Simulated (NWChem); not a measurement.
```csv
,SMILES,formula,geometry optimised at
A,[Mo]([SH])(=[NH])(=[O])[SH],MoNH3S2O,PBE0/def2-SVP
B,C=CC(=C)Cl,C4H5Cl,PBE0/def2-SVP
C,C=C([SiH3])[SiH3],C2H8Si2,PBE0/def2-SVP
D,O=C=[N][AlH2],CH2AlNO,PBE-D3(BJ)/def2-SVP
```

Rank by dipole moment, lowest first, as NWChem gives it at CAM-B3LYP/def2-SVP; def2 core potentials past Kr. Flexible species stand in one conformer each, which need not be the lowest.

A (0.28 D), C (0.84 D), B (1.31 D), D (2.05 D)
